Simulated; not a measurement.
Start from `C=C[Si@@H](O)O[Si@@H](C)O` and change one atom or group to get `C=C[SiH](O)O`.

PBE0-D4/def2-TZVP geometries, multiplicity 1. Each molecule was computed in one conformer, which needn't be the lowest.

| property | `C=C[Si@@H](O)O[Si@@H](C)O` |
| --- | --- |
| LUMO energy (PBE/def2-TZVPP) / eV | -1.62 |
| HOMO–LUMO gap (ωB97M-V/def2-TZVPP) / eV | 11.80 |
| size of the dipole moment (PBE/def2-TZVPP) / D | 1.35 |
| LUMO energy (ωB97M-V/def2-TZVPP) / eV | 1.40 |
| size of the dipole moment (ωB97M-V/def2-TZVPP) / D | 1.43 |
| LUMO energy (PBE0/def2-TZVPP) / eV | -0.63 |

Task: What does the change do to each property? (An estimate is asked.)

Result: Computed: 
```tsv
property	`C=C[SiH](O)O`	shift
LUMO energy (PBE/def2-TZVPP) / eV	-1.56	0.06
HOMO–LUMO gap (ωB97M-V/def2-TZVPP) / eV	11.76	-0.04
size of the dipole moment (PBE/def2-TZVPP) / D	0.97	-0.38
LUMO energy (ωB97M-V/def2-TZVPP) / eV	1.46	0.06
size of the dipole moment (ωB97M-V/def2-TZVPP) / D	0.98	-0.45
LUMO energy (PBE0/def2-TZVPP) / eV	-0.57	0.06
```

Dipoles are sizes alone; their direction can turn.

Positive LUMOs are unbound, so they and the gaps depend on the basis.

Wall times of runs on species here (11 to 18 atoms): PBE0-D4/def2-TZVPP single point (2 runs), 2.5 to 3.8 s each on 3 to 4 threads, plus one NVIDIA H100 GPU for one of the runs; PBE0-D4/def2-TZVP vibrational analysis, 2.1 min on 4 threads. The processor was Arm Neoverse V2 (where recorded). Some hosts and some GPUs were shared, and the program was a development build.
